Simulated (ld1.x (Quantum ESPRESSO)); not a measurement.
## PBE TM dataset for V, non-relativistic all-electron reference.

The input file (ld1.x (Quantum ESPRESSO) 7.5):

```
&input
   title='V', zed=23., rel=0, dft='PBE', iswitch=3,
   config='[Ar] 3d3 4s1.5 4p0.5',
   nld=3, rlderiv=1.75, eminld=-7.0, emaxld=5.0, deld=0.02
 /
 &inputp
   pseudotype=2, tm=.true., lloc=2,
   nlcc=.true., new_core_ps=.true., rcore=0.80,
   file_pseudopw='V.UPF', file_wfcaegen='ae.wfc', file_wfcncgen='nc.wfc', file_beta='beta', file_chi='chi'
 /
3
3S  1  0   2.00   0.00  1.25  1.25  0.0
3P  2  1   6.00   0.00  1.50  1.50  0.0
3D  3  2   3.00   0.00  1.60  1.60  0.0
 &test
   configts(1)='3s2 3p6 3d3 4s1.5 4p0.5'
 /
```

Command:

```bash
ld1.x < V.in > V.out
```

The program printed (shortened: banner, matrices, multipoles, cross overlaps and the repeated all-electron block are left out):

```
Program LD1 v.7.5
     --------------------------- All-electron run ----------------------------

     V

     atomic number is 23.00
     dft =PBE   lsd =0 sic =0 latt =0  beta=0.20 tr2=1.0E-14
     Exchange-correlation= PBE
                           (   1   4   3   4   0   0   0)
     mesh =1181 r(mesh) = 100.93793 a.u. xmin = -7.00 dx = 0.01250
     1 Ry =  13.60569312 eV

     n l     nl                  e(Ry)          e(Ha)          e(eV)
     1 0     1S 1( 2.00)      -391.4807      -195.7404     -5326.3667
     2 0     2S 1( 2.00)       -43.7932       -21.8966      -595.8370
     2 1     2P 1( 6.00)       -36.9462       -18.4731      -502.6788
     3 0     3S 1( 2.00)        -5.1360        -2.5680       -69.8789
     3 1     3P 1( 6.00)        -3.2795        -1.6398       -44.6204
     3 2     3D 1( 3.00)        -0.4428        -0.2214        -6.0246
     4 0     4S 1( 1.50)        -0.3729        -0.1864        -5.0732
     4 1     4P 1( 0.50)        -0.1323        -0.0662        -1.8004

     final scf error:  1.9E-15 reached in  31 iterations

     Etot =   -1887.048243 Ry,    -943.524122 Ha,  -25674.599304 eV

     Ekin =    1885.391109 Ry,     942.695555 Ha,   25652.052851 eV
     Encl =   -4472.277697 Ry,   -2236.138849 Ha,  -60848.437907 eV
     Eh   =     789.431737 Ry,     394.715869 Ha,   10740.765957 eV
     Exc  =     -89.593393 Ry,     -44.796696 Ha,   -1218.980206 eV

     normalization and overlap integrals

     s(1S/1S) =  1.000000  <r> =   0.0670  <r2> =    0.0060  r(max) =   0.0440
     s(2S/2S) =  1.000000  <r> =   0.3110  <r2> =    0.1142  r(max) =   0.2565
     s(2P/2P) =  1.000000  <r> =   0.2751  <r2> =    0.0932  r(max) =   0.2100
     s(3S/3S) =  1.000000  <r> =   0.9561  <r2> =    1.0546  r(max) =   0.8307
     s(3P/3P) =  1.000000  <r> =   1.0191  <r2> =    1.2243  r(max) =   0.8517
     s(3D/3D) =  1.000000  <r> =   1.4211  <r2> =    2.7221  r(max) =   0.8843
     s(4S/4S) =  1.000000  <r> =   3.3384  <r2> =   12.8757  r(max) =   2.7580
     s(4P/4P) =  1.000000  <r> =   4.6151  <r2> =   25.2210  r(max) =   3.5859

     ------------------------ End of All-electron run ------------------------

     --------------------- Generating NC pseudopotential ---------------------

      Generating local pot.: lloc=2, matching radius rcloc =   1.6000

      Computing core charge for nlcc:

       r > 0.80 : true rho core
      Core charge pseudized with two Bessel functions
      Integrated core pseudo-charge :   3.13

      Wfc   3S  rcut= 1.239  Using Troullier-Martins method

      Wfc   3P  rcut= 1.514  Using Troullier-Martins method

     ------------------- End of pseudopotential generation -------------------

     Computing logarithmic derivative in   1.74766
     Computing logarithmic derivative in   1.74766
     Computing the partial wave expansion
     R is outside the sphere for l=    0 j= 0.00
     R is outside the sphere for l=    1 j= 0.00
       no projector for channel:   2

     ---------------------- Testing the pseudopotential ----------------------

     V

     atomic number is 23.00   valence charge is 13.00
     dft =PBE   lsd =0 sic =0 latt =0  beta=0.20 tr2=1.0E-14
     mesh =1181 r(mesh) = 100.93793 xmin = -7.00 dx = 0.01250

     n l     nl             e AE (Ry)        e PS (Ry)    De AE-PS (Ry)
     1 0     3S   1( 2.00)       -5.13600       -5.13600        0.00000
     2 1     3P   1( 6.00)       -3.27954       -3.27954       -0.00000
     3 2     3D   1( 3.00)       -0.44280       -0.44280       -0.00000
     2 0     4S   1( 1.50)       -0.37287       -0.37956        0.00669  !
     3 1     4P   1( 0.50)       -0.13233       -0.12885       -0.00347

     eps = 4.1E-15  iter = 21

     Etot =   -1887.048243 Ry,    -943.524122 Ha,  -25674.599304 eV
     Etotps =  -145.229684 Ry,     -72.614842 Ha,   -1975.950514 eV

     Ekin =      62.058240 Ry,      31.029120 Ha,     844.345374 eV
     Encl =    -332.920638 Ry,    -166.460319 Ha,   -4529.616035 eV
     Ehrt =     115.168035 Ry,      57.584017 Ha,    1566.940939 eV
     Ecxc =     -20.476824 Ry,     -10.238412 Ha,    -278.601383 eV
     (Ecc =      -2.627556 Ry,      -1.313778 Ha,     -35.749722 eV)
     Epseu=      30.941503 Ry,      15.470751 Ha,     420.980591 eV

     ---------------------- End of pseudopotential test ----------------------
```

ld1.x takes every shell without a wave as core, so the model core holds the 4p, 4s electrons as well and exchange and correlation see them twice. This cancels in the reference configuration, but the file is broken for other ones, and its errors say nothing about a proper core correction.

Generation and configuration tests took about 1.5 s on one core of a shared server CPU.

Transferability test of the new file with ld1.x, input:

```
&input
   title='V', zed=23., rel=0, dft='PBE', iswitch=2,
   config='[Ar] 3d3 4s1.5 4p0.5'
 /
 &test
   file_pseudo='V.UPF', nconf=8,
   configts(1)='3s2 3p6 3d3 4s1.5 4p0.5',
   configts(2)='3s2 3p6 3d3 4s2 4p0',
   configts(3)='3s2 3p6 3d3 4s1 4p0',
   configts(4)='3s2 3p6 3d3 4s0 4p0',
   configts(5)='3s2 3p5 3d3 4s2 4p0',
   configts(6)='3s2 3p6 3d2 4s2 4p1',
   configts(7)='3s2 3p6 3d3 4s0 4p1',
   configts(8)='3s2 3p6 3d3 4s1 4p1'
 /
```

```bash
ld1.x < V.test.in > V.test.out
```

Pseudopotential blocks of its output, shortened (energy terms left out):

```
     ---------------------- Testing the pseudopotential ----------------------

     n l     nl             e AE (Ry)        e PS (Ry)    De AE-PS (Ry)
     1 0     3S   1( 2.00)       -5.13600       -5.13600        0.00000
     2 1     3P   1( 6.00)       -3.27954       -3.27954       -0.00000
     3 2     3D   1( 3.00)       -0.44280       -0.44280       -0.00000
     2 0     4S   1( 1.50)       -0.37287       -0.37956        0.00669  !
     3 1     4P   1( 0.50)       -0.13233       -0.12885       -0.00347

     eps = 4.2E-15  iter = 21

     Etot =   -1887.048243 Ry,    -943.524122 Ha,  -25674.599306 eV
     Etotps =  -145.229684 Ry,     -72.614842 Ha,   -1975.950514 eV

     ---------------------- End of pseudopotential test ----------------------

          ---------------------- Testing the pseudopotential ----------------------

     n l     nl             e AE (Ry)        e PS (Ry)    De AE-PS (Ry)
     1 0     3S   1( 2.00)       -5.08310       -5.07811       -0.00499
     2 1     3P   1( 6.00)       -3.22660       -3.22202       -0.00458
     3 2     3D   1( 3.00)       -0.39293       -0.38900       -0.00392
     2 0     4S   1( 2.00)       -0.34156       -0.34552        0.00396
     3 1     4P   1( 0.00)       -0.10736       -0.10483       -0.00253

     eps = 2.4E-15  iter = 18

     Etot =   -1887.166892 Ry,    -943.583446 Ha,  -25676.213601 eV
     Etotps =  -145.352579 Ry,     -72.676289 Ha,   -1977.622583 eV
     dEtot_ae =      -0.118649 Ry
     dEtot_ps =      -0.122895 Ry,   Delta E=       0.004246 Ry

     ---------------------- End of pseudopotential test ----------------------

          ---------------------- Testing the pseudopotential ----------------------

     n l     nl             e AE (Ry)        e PS (Ry)    De AE-PS (Ry)
     1 0     3S   1( 2.00)       -5.63976       -5.65219        0.01243  !
     2 1     3P   1( 6.00)       -3.78384       -3.79566        0.01181  !
     3 2     3D   1( 3.00)       -0.94012       -0.95196        0.01184  !
     2 0     4S   1( 1.00)       -0.79380       -0.82469        0.03089  !
     3 1     4P   1( 0.00)       -0.50189       -0.52146        0.01957  !

     eps = 7.9E-15  iter = 19

     Etot =   -1886.604015 Ry,    -943.302008 Ha,  -25668.555279 eV
     Etotps =  -144.773438 Ry,     -72.386719 Ha,   -1969.742965 eV
     dEtot_ae =       0.444228 Ry
     dEtot_ps =       0.456246 Ry,   Delta E=      -0.012019 Ry

     ---------------------- End of pseudopotential test ----------------------

          ---------------------- Testing the pseudopotential ----------------------

     n l     nl             e AE (Ry)        e PS (Ry)    De AE-PS (Ry)
     1 0     3S   1( 2.00)       -6.29471       -6.32926        0.03455  !
     2 1     3P   1( 6.00)       -4.43804       -4.47058        0.03254  !
     3 2     3D   1( 3.00)       -1.57663       -1.60842        0.03179  !
     2 0     4S   1( 0.00)       -1.29720       -1.36398        0.06679  !
     3 1     4P   1( 0.00)       -0.95005       -1.00592        0.05587  !

     eps = 3.3E-15  iter = 17

     Etot =   -1885.562333 Ry,    -942.781166 Ha,  -25654.382465 eV
     Etotps =  -143.683312 Ry,     -71.841656 Ha,   -1954.911054 eV
     dEtot_ae =       1.485910 Ry
     dEtot_ps =       1.546372 Ry,   Delta E=      -0.060461 Ry

     ---------------------- End of pseudopotential test ----------------------

          ---------------------- Testing the pseudopotential ----------------------

     n l     nl             e AE (Ry)        e PS (Ry)    De AE-PS (Ry)
     1 0     3S   1( 2.00)       -6.16225       -6.14522       -0.01703  !
     2 1     3P   1( 5.00)       -4.28682       -4.26885       -0.01796  !
     3 2     3D   1( 3.00)       -1.36571       -1.34717       -0.01853  !
     2 0     4S   1( 2.00)       -0.92433       -0.94294        0.01861  !
     3 1     4P   1( 0.00)       -0.59204       -0.58719       -0.00485

     eps = 7.4E-15  iter = 32

     Etot =   -1883.430569 Ry,    -941.715284 Ha,  -25625.378340 eV
     Etotps =  -141.625403 Ry,     -70.812702 Ha,   -1926.911772 eV
     dEtot_ae =       3.617674 Ry
     dEtot_ps =       3.604281 Ry,   Delta E=       0.013393 Ry

     ---------------------- End of pseudopotential test ----------------------

          ---------------------- Testing the pseudopotential ----------------------

     n l     nl             e AE (Ry)        e PS (Ry)    De AE-PS (Ry)
     1 0     3S   1( 2.00)       -5.57433       -5.55838       -0.01595  !
     2 1     3P   1( 6.00)       -3.70139       -3.68786       -0.01353  !
     3 2     3D   1( 2.00)       -0.80025       -0.78611       -0.01414  !
     2 0     4S   1( 2.00)       -0.47724       -0.48285        0.00561  !
     3 1     4P   1( 1.00)       -0.19201       -0.17922       -0.01279  !

     eps = 3.2E-15  iter = 14

     Etot =   -1886.726968 Ry,    -943.363484 Ha,  -25670.228140 eV
     Etotps =  -144.912928 Ry,     -72.456464 Ha,   -1971.640824 eV
     dEtot_ae =       0.321275 Ry
     dEtot_ps =       0.316756 Ry,   Delta E=       0.004518 Ry

     ---------------------- End of pseudopotential test ----------------------

          ---------------------- Testing the pseudopotential ----------------------

     n l     nl             e AE (Ry)        e PS (Ry)    De AE-PS (Ry)
     1 0     3S   1( 2.00)       -5.73153       -5.75874        0.02721  !
     2 1     3P   1( 6.00)       -3.87517       -3.90053        0.02535  !
     3 2     3D   1( 3.00)       -1.02468       -1.04716        0.02248  !
     2 0     4S   1( 0.00)       -0.84502       -0.87936        0.03434  !
     3 1     4P   1( 1.00)       -0.54782       -0.56467        0.01685  !

     eps = 7.6E-15  iter = 28

     Etot =   -1886.309396 Ry,    -943.154698 Ha,  -25664.546774 eV
     Etotps =  -144.464441 Ry,     -72.232221 Ha,   -1965.538856 eV
     dEtot_ae =       0.738847 Ry
     dEtot_ps =       0.765243 Ry,   Delta E=      -0.026395 Ry

     ---------------------- End of pseudopotential test ----------------------

          ---------------------- Testing the pseudopotential ----------------------

     n l     nl             e AE (Ry)        e PS (Ry)    De AE-PS (Ry)
     1 0     3S   1( 2.00)       -5.18569       -5.19088        0.00518  !
     2 1     3P   1( 6.00)       -3.32922       -3.33393        0.00471
     3 2     3D   1( 3.00)       -0.48930       -0.49319        0.00389
     2 0     4S   1( 1.00)       -0.40095       -0.41004        0.00909  !
     3 1     4P   1( 1.00)       -0.15446       -0.15033       -0.00414

     eps = 2.4E-15  iter = 20

     Etot =   -1886.926449 Ry,    -943.463224 Ha,  -25672.942205 eV
     Etotps =  -145.102044 Ry,     -72.551022 Ha,   -1974.213880 eV
     dEtot_ae =       0.121795 Ry
     dEtot_ps =       0.127640 Ry,   Delta E=      -0.005846 Ry

     ---------------------- End of pseudopotential test ----------------------
```
